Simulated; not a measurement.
The numbers below are computed, except where a source is named.
Ionisation of the radium ion Ra+, [Rn] 7s1, to Ra2+, [Rn], under several functionals. Dirac Kohn-Sham, spin-unpolarised, spherical densities, point nucleus; a radial shooting solver on a logarithmic mesh with Libxc functionals. The NIST Atomic Spectra Database gives 10.147 eV (measured). Rank these functionals by the error of their Delta-SCF ionisation energy: OLYP; AM05; exchange-only LDA; LDA (Slater exchange, Perdew-Zunger correlation); Wu-Cohen GGA; PBE; RPBE; XLYP; LDA (Slater exchange, Perdew-Wang correlation); B86b exchange with PBE correlation.

Answer. From best to worst: PBE 10.130 eV (-0.017); B86b exchange with PBE correlation 10.126 eV (-0.021); RPBE 10.085 eV (-0.062); XLYP 10.266 eV (+0.119); AM05 10.026 eV (-0.121); Wu-Cohen GGA 10.005 eV (-0.142); OLYP 9.999 eV (-0.148); LDA (Slater exchange, Perdew-Wang correlation) 10.336 eV (+0.189); LDA (Slater exchange, Perdew-Zunger correlation) 10.340 eV (+0.193); exchange-only LDA 9.493 eV (-0.654). Spin polarisation and multiplet splitting are left out, so open shells lie too high by an amount that depends on their filling.

Beside tabulated values, note that spin-unpolarised runs miss the spin-polarisation part of the exchange energy of open shells.

Timing: 20 timed runs behind this took 0.2 to 0.22 s of wall time each (median 0.21 s), on one thread (processor not recorded).
